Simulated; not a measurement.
Relaxation of GeH3(tBu) (start shape: trigonal monopyramidal, H at the apex). Method: PBE/def2-TZVP, restricted.

Input:
```yaml
crystal:
  periodic: [false, false, false]
  atoms:
    - { symbol: Ge, position_ang: [0.9334, 1.617, -0.0884] }
    - { symbol: C, position_ang: [-0.0693, -0.1198, -0.0884] }
    - { symbol: C, position_ang: [-0.2384, -0.602, 1.3482] }
    - { symbol: C, position_ang: [0.7161, -1.1534, -0.8881] }
    - { symbol: C, position_ang: [-1.4389, 0.0907, -0.7248] }
    - { symbol: H, position_ang: [0.1833, 2.9163, -0.0884] }
    - { symbol: H, position_ang: [2.4338, 1.617, -0.0884] }
    - { symbol: H, position_ang: [0.9334, 1.617, 1.4125] }
    - { symbol: H, position_ang: [-0.7956, -1.5385, 1.377] }
    - { symbol: H, position_ang: [0.7324, -0.7674, 1.8134] }
    - { symbol: H, position_ang: [-0.7805, 0.1357, 1.9405] }
    - { symbol: H, position_ang: [1.7051, -1.3029, -0.4562] }
    - { symbol: H, position_ang: [0.8389, -0.827, -1.9202] }
    - { symbol: H, position_ang: [0.1977, -2.112, -0.8928] }
    - { symbol: H, position_ang: [-1.3354, 0.4645, -1.7434] }
    - { symbol: H, position_ang: [-2.0203, 0.8108, -0.1514] }
    - { symbol: H, position_ang: [-1.9955, -0.8461, -0.7613] }
basis:
  gaussian: { orbitals: def2-TZVP }
hamiltonian:
  xc: pbe
magnetization:
  spin_polarized: false
relax:
  f_tol: 0.004
  max_steps: 150
  escape_saddle: false
```

Output:

```
[...]
integrals: 0.21 GiB planned
1606 factors; their error is unknown
mean field: 1.40 GiB planned
mean field -60848.55886129 eV, -2236.1432935179 hartree, gradient 2.1e-5 eV, S^2 0.000000; 0 other end points of the search recorded, 0 dependent functions left out
the calculation of the forces begins
reference -60848.55891177 eV, -2236.1432953729 hartree; 34, 34 occupied and 210, 210 virtual orbitals, 1606 factors
relax step  11: F+E_penalty+E_count = -60848.55886129 eV  Δ(F+E_penalty+E_count) = -6.954e-3 eV  max|allowed force component| = 2.751e-1 eV/Å  Δτ_max = 0.1949 Å  (30 SCF iters, accepted)
these checks for a lower state are left out or cut short: starts, cluster_reference, orbital_swaps, neighbouring_geometries, increment
integrals: 0.21 GiB planned
1606 factors; their error is unknown
mean field: 1.40 GiB planned
mean field evaluation 96: about -60848.5667 eV, gradient 4.3e-4 eV
mean field -60848.56671708 eV, -2236.1435822129 hartree, gradient 2.0e-5 eV, S^2 0.000000; 0 other end points of the search recorded, 0 dependent functions left out
the calculation of the forces begins
reference -60848.56676731 eV, -2236.1435840586 hartree; 34, 34 occupied and 210, 210 virtual orbitals, 1606 factors
relax step  12: F+E_penalty+E_count = -60848.56671708 eV  Δ(F+E_penalty+E_count) = -7.856e-3 eV  max|allowed force component| = 2.185e-1 eV/Å  Δτ_max = 0.1152 Å  (31 SCF iters, accepted)
these checks for a lower state are left out or cut short: starts, cluster_reference, orbital_swaps, neighbouring_geometries, increment
integrals: 0.21 GiB planned
1606 factors; their error is unknown
mean field: 1.40 GiB planned
mean field -60848.57726311 eV, -2236.1439697724 hartree, gradient 2.0e-5 eV, S^2 0.000000; 0 other end points of the search recorded, 0 dependent functions left out
the calculation of the forces begins
reference -60848.57731332 eV, -2236.1439716173 hartree; 34, 34 occupied and 210, 210 virtual orbitals, 1606 factors
relax step  13: F+E_penalty+E_count = -60848.57726311 eV  Δ(F+E_penalty+E_count) = -1.055e-2 eV  max|allowed force component| = 9.356e-2 eV/Å  Δτ_max = 0.1188 Å  (31 SCF iters, accepted)
these checks for a lower state are left out or cut short: starts, cluster_reference, orbital_swaps, neighbouring_geometries, increment
integrals: 0.21 GiB planned
1606 factors; their error is unknown
mean field: 1.40 GiB planned
mean field -60848.50980039 eV, -2236.1414905632 hartree, gradient 1.9e-5 eV, S^2 0.000000; 0 other end points of the search recorded, 0 dependent functions left out
the calculation of the forces begins
reference -60848.50985047 eV, -2236.1414924036 hartree; 34, 34 occupied and 210, 210 virtual orbitals, 1606 factors
relax step  14: F+E_penalty+E_count = -60848.50980039 eV  Δ(F+E_penalty+E_count) = +6.746e-2 eV  max|allowed force component| = 1.507e0 eV/Å  Δτ_max = 0.0760 Å  (31 SCF iters, rejected (line search))
these checks for a lower state are left out or cut short: starts, cluster_reference, orbital_swaps, neighbouring_geometries, increment
integrals: 0.21 GiB planned
1606 factors; their error is unknown
mean field: 1.40 GiB planned
mean field -60848.57865185 eV, -2236.1440208077 hartree, gradient 2.0e-5 eV, S^2 0.000000; 0 other end points of the search recorded, 0 dependent functions left out
the calculation of the forces begins
reference -60848.57870214 eV, -2236.1440226556 hartree; 34, 34 occupied and 210, 210 virtual orbitals, 1606 factors
relax step  15: F+E_penalty+E_count = -60848.57865185 eV  Δ(F+E_penalty+E_count) = -1.389e-3 eV  max|allowed force component| = 3.943e-2 eV/Å  Δτ_max = 0.0379 Å  (32 SCF iters, accepted)
these checks for a lower state are left out or cut short: starts, cluster_reference, orbital_swaps, neighbouring_geometries, increment
integrals: 0.21 GiB planned
1606 factors; their error is unknown
mean field: 1.41 GiB planned
mean field -60848.58031593 eV, -2236.1440819614 hartree, gradient 2.0e-5 eV, S^2 0.000000; 0 other end points of the search recorded, 0 dependent functions left out
the calculation of the forces begins
reference -60848.58036641 eV, -2236.1440838165 hartree; 34, 34 occupied and 210, 210 virtual orbitals, 1606 factors
relax step  16: F+E_penalty+E_count = -60848.58031593 eV  Δ(F+E_penalty+E_count) = -1.664e-3 eV  max|allowed force component| = 4.533e-2 eV/Å  Δτ_max = 0.0990 Å  (31 SCF iters, accepted)
these checks for a lower state are left out or cut short: starts, cluster_reference, orbital_swaps, neighbouring_geometries, increment
integrals: 0.21 GiB planned
1606 factors; their error is unknown
mean field: 1.41 GiB planned
mean field evaluation 128: about -60848.6308 eV, gradient 1.2e0 eV
mean field -60848.58069949 eV, -2236.1440960570 hartree, gradient 2.0e-5 eV, S^2 0.000000; 0 other end points of the search recorded, 0 dependent functions left out
the calculation of the forces begins
reference -60848.58075001 eV, -2236.1440979136 hartree; 34, 34 occupied and 210, 210 virtual orbitals, 1606 factors
relax step  17: F+E_penalty+E_count = -60848.58069949 eV  Δ(F+E_penalty+E_count) = -3.836e-4 eV  max|allowed force component| = 2.783e-2 eV/Å  Δτ_max = 0.0325 Å  (32 SCF iters, accepted)
these checks for a lower state are left out or cut short: starts, cluster_reference, orbital_swaps, neighbouring_geometries, increment
integrals: 0.21 GiB planned
1606 factors; their error is unknown
mean field: 1.40 GiB planned
mean field -60848.58076511 eV, -2236.1440984684 hartree, gradient 2.0e-5 eV, S^2 0.000000; 0 other end points of the search recorded, 0 dependent functions left out
the calculation of the forces begins
reference -60848.58081564 eV, -2236.1441003252 hartree; 34, 34 occupied and 210, 210 virtual orbitals, 1606 factors
relax step  18: F+E_penalty+E_count = -60848.58076511 eV  Δ(F+E_penalty+E_count) = -6.562e-5 eV  max|allowed force component| = 1.465e-2 eV/Å  Δτ_max = 0.0189 Å  (32 SCF iters, accepted)
these checks for a lower state are left out or cut short: starts, cluster_reference, orbital_swaps, neighbouring_geometries, increment
integrals: 0.21 GiB planned
1606 factors; their error is unknown
mean field: 1.41 GiB planned
mean field -60848.58079842 eV, -2236.1440996924 hartree, gradient 2.0e-5 eV, S^2 0.000000; 0 other end points of the search recorded, 0 dependent functions left out
the calculation of the forces begins
reference -60848.58084895 eV, -2236.1441015496 hartree; 34, 34 occupied and 210, 210 virtual orbitals, 1606 factors
relax step  19: F+E_penalty+E_count = -60848.58079842 eV  Δ(F+E_penalty+E_count) = -3.331e-5 eV  max|allowed force component| = 3.114e-3 eV/Å  Δτ_max = 0.0042 Å  (33 SCF iters, accepted)
integrals: 0.21 GiB planned
1606 factors; their error is unknown
mean field: 1.41 GiB planned
mean field evaluation 160: about -60848.6103 eV, gradient 3.0e0 eV
mean field -60848.58079842 eV, -2236.1440996924 hartree, gradient 2.0e-5 eV, S^2 0.000000; 1 other end points of the search recorded, 0 dependent functions left out
the calculation of the forces begins
reference -60848.58084895 eV, -2236.1441015496 hartree; 34, 34 occupied and 210, 210 virtual orbitals, 1606 factors
Total energy: -60848.58084895 eV, -2236.1441015496 hartree
Atom 0 at     0.925288     1.603190     0.167726 Å, force     0.002600     0.000319     0.001468 eV/Å
Atom 1 at    -0.071176    -0.123065    -0.012935 Å, force    -0.000428    -0.001705    -0.000465 eV/Å
Atom 2 at    -0.135617    -0.803229     1.361069 Å, force    -0.000283    -0.000774     0.002447 eV/Å
Atom 3 at     0.671328    -1.020602    -1.011878 Å, force     0.000833    -0.000374    -0.000824 eV/Å
Atom 4 at    -1.487934     0.174234    -0.521958 Å, force    -0.001140     0.000445    -0.000710 eV/Å
Atom 5 at     1.011929     2.323934    -1.204008 Å, force    -0.000536     0.000491    -0.003114 eV/Å
Atom 6 at     2.367082     1.344277     0.680863 Å, force     0.000470    -0.001597     0.000040 eV/Å
Atom 7 at     0.205203     2.540864     1.173190 Å, force    -0.002485     0.000790     0.001574 eV/Å
Atom 8 at    -0.682190    -1.760157     1.285274 Å, force     0.000300     0.000692    -0.000674 eV/Å
Atom 9 at     0.867106    -1.027333     1.755929 Å, force     0.000256     0.000089     0.000018 eV/Å
Atom 10 at    -0.660651    -0.182151     2.102820 Å, force    -0.000037     0.000128     0.000183 eV/Å
Atom 11 at     1.694204    -1.250206    -0.676308 Å, force     0.000113     0.000066    -0.000105 eV/Å
Atom 12 at     0.737613    -0.558627    -2.008746 Å, force     0.000270     0.000098    -0.000602 eV/Å
Atom 13 at     0.138213    -1.981102    -1.127670 Å, force    -0.000252     0.000730     0.000488 eV/Å
Atom 14 at    -1.475976     0.666266    -1.506519 Å, force    -0.000072     0.000164    -0.000204 eV/Å
Atom 15 at    -2.046942     0.819819     0.172522 Å, force    -0.000247     0.000360     0.000205 eV/Å
Atom 16 at    -2.057280    -0.766211    -0.629572 Å, force     0.000638     0.000077     0.000275 eV/Å
Dipole moment:    -0.088419    -0.153017    -0.016086 e Å
```

Vibrations at the relaxed geometry, end of the output:

```
Atom 10 at    -0.660651    -0.182151     2.102820 Å, force    -0.000126     0.000405    -0.000223 eV/Å
Atom 11 at     1.694204    -1.250206    -0.676308 Å, force     0.000146    -0.000046    -0.000217 eV/Å
Atom 12 at     0.737613    -0.558627    -2.008746 Å, force     0.000135     0.000107    -0.000635 eV/Å
Atom 13 at     0.138213    -1.981102    -1.127670 Å, force    -0.000365     0.000852     0.000404 eV/Å
Atom 14 at    -1.475976     0.666266    -1.506519 Å, force     0.000195     0.000133     0.000062 eV/Å
Atom 15 at    -2.046942     0.819819     0.172522 Å, force    -0.000281     0.000454     0.000144 eV/Å
Atom 16 at    -2.057280    -0.766211    -0.629572 Å, force     0.000744     0.000002     0.000161 eV/Å
Dipole moment:    -0.088418    -0.153019    -0.016085 e Å
Vibrations: 115.61 199.81 199.87 232.07 268.23 269.41 269.61 351.32 351.96 524.82 531.50 531.85 786.64 808.89 847.36 847.45 926.01 926.12 929.00 1002.14 1002.16 1168.23 1188.62 1188.68 1344.90 1345.01 1373.78 1426.70 1430.50 1430.64 1450.40 1450.55 1458.55 2053.61 2069.81 2070.25 2936.97 2937.07 2941.87 3003.66 3003.75 3006.51 3028.26 3030.81 3030.89 cm⁻¹, zero-point energy 3.799610 eV
```

Outcome: the intended bonds are there, in a shape that is tetrahedral; minimum. The multiplicity was held at 1; other spin states were not compared, and one may lie lower. Bonds are judged by distance (1.2 times the sum of covalent radii, 1.32 for bridging hydrogen, 1.5 where pieces are held stiffly; atoms across a flat four-ring of two O, N, S or halogen bridges, and doubly bridged s-block atoms, are not joined).
